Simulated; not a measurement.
Geometry optimisation, RKS PBE/def2-SVP.

Input:

```yaml
crystal:
  periodic: [false, false, false]
  atoms:
    - { symbol: Zr, position_ang: [0.0, 0.0, 0.0] }
    - { symbol: F, position_ang: [0.0, 0.0, 2.33] }
    - { symbol: "N", position_ang: [2.084, 0.0, -0.7359] }
    - { symbol: H, position_ang: [2.5823, -0.918, -0.9166] }
    - { symbol: H, position_ang: [2.5853, 0.918, -0.9082] }
    - { symbol: "N", position_ang: [-1.0409, 1.8034, -0.7359] }
    - { symbol: H, position_ang: [-2.061, 1.7482, -1.0186] }
    - { symbol: H, position_ang: [-0.5204, 2.7241, -0.8065] }
    - { symbol: "N", position_ang: [-1.0409, -1.8034, -0.7359] }
    - { symbol: H, position_ang: [-1.5759, -2.4197, -0.0595] }
    - { symbol: H, position_ang: [-1.0055, -2.0526, -1.7656] }
    - { symbol: Si, position_ang: [-2.7615, 0.0, 0.9176] }
    - { symbol: H, position_ang: [-3.5495, -0.9102, 0.0916] }
    - { symbol: H, position_ang: [-2.8127, -0.4389, 2.3091] }
    - { symbol: H, position_ang: [-3.3098, 1.3491, 0.813] }
    - { symbol: H, position_ang: [-1.2985, 0.0, 2.1702] }
basis:
  gaussian: { orbitals: def2-SVP }
hamiltonian:
  xc: pbe
relax:
  f_tol: 0.15
  max_steps: 25
  restrain:
    - { distance: [0, 11], at: 2.61, k: 30.0 }
    - { distance: [15, 1], at: 0.92, k: 30.0 }
    - { distance: [0, 1], at: 3.18, k: 30.0 }
    - { distance: [15, 11], at: 2.66, k: 30.0 }
```

Launched with:

```bash
$ dft run input.yaml --threads 4 --pin off --max-ram 5120MiB --backend cpu --events-out ev --progress --plain --runs-dir out
```

Where does it end, and by what steps?

It did not converge within its limit. The restraints hold the end off the free minimum; the threshold counts their pulls, which the force column leaves out. Restrained pairs: Zr1–Si12 (2.91 → 2.65 Å), F2–H16 (1.31 → 0.94 Å), Zr1–F2 (2.33 → 3.18 Å), Si12–H16 (1.93 → 2.66 Å). After 24 steps the energy has fallen by 2.650 eV (the restraints' own energy left out); H4 moved furthest, 2.32 Å.

```csv
step,energy less start (eV),largest force component (eV/Å),accepted
0,0.0000,1.733,yes
1,-0.3013,2.193,yes
2,-0.4096,2.855,yes
3,-0.5311,3.063,yes
4,-1.0250,1.823,yes
5,-1.2614,1.774,yes
6,-1.5118,1.426,yes
7,-1.6447,1.427,yes
8,-1.8098,1.217,yes
9,-1.9302,1.100,yes
10,-2.0271,1.120,yes
11,-2.0937,1.074,yes
12,-2.1249,0.904,yes
13,-2.1712,0.926,yes
14,-2.2551,0.927,yes
15,-2.2928,0.918,yes
16,-2.3274,0.919,yes
17,-2.3853,1.005,yes
18,-2.4184,0.979,yes
19,-2.4570,0.914,yes
20,-2.4808,0.890,yes
21,-2.5123,0.892,yes
22,-2.5393,0.955,yes
23,-2.6078,0.854,yes
24,-2.6498,0.809,yes
```

```xyz
16
Properties=species:S:1:pos:R:3
Zr -0.548 0.126 -0.595
F 0.298 -1.426 2.044
N 1.316 0.588 0.087
H 2.010 1.246 -0.298
H 1.740 0.051 0.858
N -1.210 1.424 -2.012
H -1.924 1.274 -2.738
H -0.906 2.407 -2.073
N -0.971 -1.822 -1.031
H -1.781 -2.112 -1.596
H -0.458 -2.671 -0.757
Si -2.344 0.520 1.308
H -3.752 0.123 0.891
H -2.123 -0.426 2.514
H -2.519 1.853 2.011
H -0.554 -1.153 2.335
```

Time of the run: 61 s on 4 threads of Arm Neoverse V2, on a shared host, peak memory 0.23 GiB.
